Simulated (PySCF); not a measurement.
**Basis-set dependence of population analyses: `C#[C][GeH2][CH]=O`**

C₃H₄GeO.
Structure used (PBE0-D3(BJ)/def2-SVP), in Å, numbered top down from 1:
```xyz
9
C3H4GeO angstrom
C      2.4843   -0.4424    0.1639
C      1.3956    0.0649   -0.0291
Ge    -0.3473    0.7748   -0.2884
C     -1.6812   -0.6351    0.2136
O     -2.8372   -0.5297   -0.0891
H      3.4519   -0.8820    0.3312
H     -0.5438    1.9928    0.6266
H     -0.5546    1.1637   -1.7570
H     -1.3097   -1.5239    0.7945
```

PBE0 throughout (PySCF), one geometry, spherical d and f functions. Isolated species at its PBE0-D3(BJ)/def2-SVP geometry (one conformer only). The calculation is non-relativistic, for germanium too. Atoms taken as equivalent share a column and are averaged. The first 7 of 8 kinds of atom are listed.

Mulliken charges (e):

| basis | functions | C1 | C2 | Ge3 | C4 | O5 | H6 | H7/H8 |
| --- | --- | --- | --- | --- | --- | --- | --- | --- |
| STO-3G | 42 | -0.145 | -0.211 | +0.473 | -0.019 | -0.167 | +0.114 | -0.056 |
| pcSseg-0 | 69 | -0.380 | -0.374 | +0.793 | -0.159 | -0.419 | +0.287 | +0.013 |
| 6-31G | 71 | -0.319 | -0.179 | +0.471 | +0.008 | -0.339 | +0.266 | -0.032 |
| 6-31G* | 96 | -0.173 | -0.038 | -0.107 | +0.147 | -0.335 | +0.240 | +0.055 |
| cc-pVDZ | 103 | -0.119 | -0.064 | +0.331 | +0.023 | -0.178 | +0.026 | -0.028 |
| def2-SVP | 108 | -0.209 | -0.020 | +0.378 | +0.023 | -0.205 | +0.054 | -0.037 |
| pcSseg-1 | 129 | -0.275 | -0.197 | +0.545 | -0.002 | -0.320 | +0.090 | +0.025 |
| aug-cc-pVDZ | 164 | +1.317 | -0.939 | -0.050 | +0.318 | -0.429 | -0.441 | +0.180 |
| def2-TZVP | 196 | -0.339 | -0.016 | +0.183 | +0.034 | -0.221 | +0.184 | +0.037 |
| cc-pVTZ | 219 | -0.092 | -0.260 | +0.405 | +0.076 | -0.227 | +0.162 | -0.058 |

IAO charges (e):

```
      basis  functions      C1      C2     Ge3      C4      O5      H6   H7/H8
     STO-3G         42  -0.157  -0.328  +0.756  -0.142  -0.162  +0.156  -0.109
   pcSseg-0         69  -0.166  -0.299  +0.531  +0.006  -0.295  +0.197  -0.044
      6-31G         71  -0.179  -0.298  +0.555  +0.010  -0.311  +0.205  -0.050
     6-31G*         96  -0.177  -0.304  +0.564  +0.059  -0.335  +0.201  -0.055
    cc-pVDZ        103  -0.186  -0.304  +0.586  +0.052  -0.325  +0.203  -0.063
   def2-SVP        108  -0.178  -0.301  +0.590  +0.053  -0.327  +0.197  -0.066
   pcSseg-1        129  -0.186  -0.311  +0.601  +0.053  -0.339  +0.205  -0.063
aug-cc-pVDZ        164  -0.195  -0.303  +0.592  +0.062  -0.350  +0.208  -0.061
  def2-TZVP        196  -0.192  -0.310  +0.607  +0.059  -0.349  +0.209  -0.065
    cc-pVTZ        219  -0.192  -0.309  +0.607  +0.056  -0.345  +0.209  -0.065
```

Hirshfeld charges (e):

```csv
basis,functions,C1,C2,Ge3,C4,O5,H6,H7/H8
STO-3G,42,-0.103,-0.156,+0.345,+0.041,-0.121,+0.074,-0.046
pcSseg-0,69,-0.086,-0.176,+0.369,+0.053,-0.191,+0.102,-0.053
6-31G,71,-0.083,-0.174,+0.343,+0.059,-0.194,+0.107,-0.052
6-31G*,96,-0.086,-0.162,+0.305,+0.072,-0.195,+0.106,-0.043
cc-pVDZ,103,-0.090,-0.165,+0.343,+0.062,-0.184,+0.102,-0.052
def2-SVP,108,-0.088,-0.162,+0.341,+0.066,-0.193,+0.101,-0.052
pcSseg-1,129,-0.089,-0.165,+0.353,+0.064,-0.203,+0.101,-0.051
aug-cc-pVDZ,164,-0.090,-0.170,+0.357,+0.058,-0.204,+0.101,-0.049
def2-TZVP,196,-0.091,-0.168,+0.353,+0.061,-0.204,+0.102,-0.049
cc-pVTZ,219,-0.089,-0.168,+0.354,+0.059,-0.198,+0.102,-0.052
```

ESP-fitted charges (e):

| basis | functions | C1 | C2 | Ge3 | C4 | O5 | H6 | H7/H8 |
| --- | --- | --- | --- | --- | --- | --- | --- | --- |
| STO-3G | 42 | -0.302 | -0.067 | +0.198 | +0.243 | -0.250 | +0.208 | -0.013 |
| pcSseg-0 | 69 | -0.304 | -0.187 | +0.300 | +0.337 | -0.409 | +0.294 | -0.029 |
| 6-31G | 71 | -0.362 | -0.077 | +0.137 | +0.425 | -0.424 | +0.302 | -0.002 |
| 6-31G* | 96 | -0.385 | -0.047 | +0.080 | +0.370 | -0.371 | +0.310 | +0.015 |
| cc-pVDZ | 103 | -0.360 | -0.109 | +0.235 | +0.317 | -0.351 | +0.302 | -0.023 |
| def2-SVP | 108 | -0.355 | -0.106 | +0.227 | +0.345 | -0.372 | +0.299 | -0.023 |
| pcSseg-1 | 129 | -0.355 | -0.139 | +0.276 | +0.336 | -0.391 | +0.309 | -0.028 |
| aug-cc-pVDZ | 164 | -0.418 | -0.059 | +0.194 | +0.366 | -0.395 | +0.324 | -0.013 |
| def2-TZVP | 196 | -0.411 | -0.072 | +0.219 | +0.346 | -0.384 | +0.324 | -0.019 |
| cc-pVTZ | 219 | -0.408 | -0.069 | +0.214 | +0.335 | -0.374 | +0.322 | -0.019 |

**Question.** Which scheme is steadiest as the basis changes?

**Answer.** Largest range over the bases for any column: Hirshfeld 0.08 e, ESP-fitted 0.22 e, IAO 0.23 e, Mulliken 1.70 e. Hirshfeld charges move least and Mulliken charges most, counted in e. Without the minimal STO-3G basis the ranges are Hirshfeld 0.06, ESP-fitted 0.22, IAO 0.08, Mulliken 1.70 e.

**Question.** How much do the charges still move between the two largest bases, def2-TZVP and cc-pVTZ?

**Answer.** At most, over all atoms: Mulliken 0.247 e, IAO 0.004 e, Hirshfeld 0.006 e, ESP-fitted 0.011 e.

**Question.** What do the same runs give for the total energy, the frontier levels and the dipole moment?

**Answer.** 
```tsv
basis	energy (Eh)	HOMO (eV)	LUMO (eV)	μ (D)
STO-3G	-2242.0344	-4.14	2.12	0.71
pcSseg-0	-2265.5330	-7.12	-1.61	2.44
6-31G	-2267.9471	-6.99	-1.48	2.40
6-31G*	-2268.0688	-6.93	-1.33	2.12
cc-pVDZ	-2268.3394	-6.94	-1.42	1.95
def2-SVP	-2267.9568	-7.04	-1.52	2.07
pcSseg-1	-2268.1238	-7.15	-1.66	2.22
aug-cc-pVDZ	-2268.3541	-7.18	-1.79	2.17
def2-TZVP	-2268.4366	-7.17	-1.72	2.16
cc-pVTZ	-2268.4676	-7.12	-1.65	2.11
```

The dipole is fixed by the density alone, so its range of 1.73 D shows that the density itself changes with the basis, not only its division among atoms.

Time and hardware: 10 timed runs behind this (inputs of 9 atoms) took 3.2 to 26 s of wall time each (median 9.1 s), on one thread of Arm Neoverse V1. For example: PBE0/STO-3G NMR shielding, 3.2 s; PBE0/6-31G NMR shielding, 6.1 s; PBE0/def2-SVP NMR shielding, 8.7 s; PBE0/cc-pVDZ NMR shielding, 9.4 s; PBE0/aug-cc-pVDZ NMR shielding, 17 s; PBE0/cc-pVTZ NMR shielding, 26 s. The times give a sense of scale, and aren't a controlled comparison. The hosts were shared, so the times are rough.
